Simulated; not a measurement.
`FC1([SeH])C[SiH2]1` → `F[SiH]1CC[Se]1`  (isomerisation)

Gas-phase electronic energies from the program, PBE0-D4/def2-TZVP geometries. CBS: MP2 limit from def2 TZ/QZ plus the TZ coupled-cluster correction, frozen cores. DFT in def2-TZVPP. B3LYP here is the variant with VWN-RPA as its local correlation; programs differ in this. For Se outer-core shells are correlated without core-valence functions, which leaves a few kJ/mol of doubt a bond. Scalar relativity is left out up to krypton. Each species was taken in one conformer, which may not be the lowest.

```tsv
level	ΔE (kcal/mol)
ωB97X-V	-93.0
PBE	-88.7
B3LYP	-92.4
CCSD/def2-TZVPP	-95.9
```

Problem. What does CCSD(T)/CBS give? (An estimate is asked.)

Solution. The calculation gave: -96.4 kcal/mol. The listed levels differ from it by 3.4, 7.7, 4.0, 0.5 kcal/mol.

Largest T1 diagnostic among the species: 0.012.

In def2-TZVPP, CCSD(T) changes the Hartree–Fock value by +4.7 kcal/mol (the triples alone add +1.0 kcal/mol) and MP2 changes it by +1.3 kcal/mol. From PBE to PBE0 (25 % exact exchange), in def2-TZVPP and without D4, ΔE moves by −4.2 kcal/mol.

CCSD(T)/CBS has its own doubt, a few kJ/mol and more with outer-core shells, so smaller differences from it don't rank the levels.

Wall times of runs on species here (10 atoms): PBE0-D4/def2-TZVPP single point (2 runs), 4.2 to 4.8 s each; CCSD(T)/def2-TZVPP single point (2 runs), 4.7 to 4.8 min each. They ran on 4 threads of Arm Neoverse V1. The hosts were shared, so the times are rough. The program was a development build.
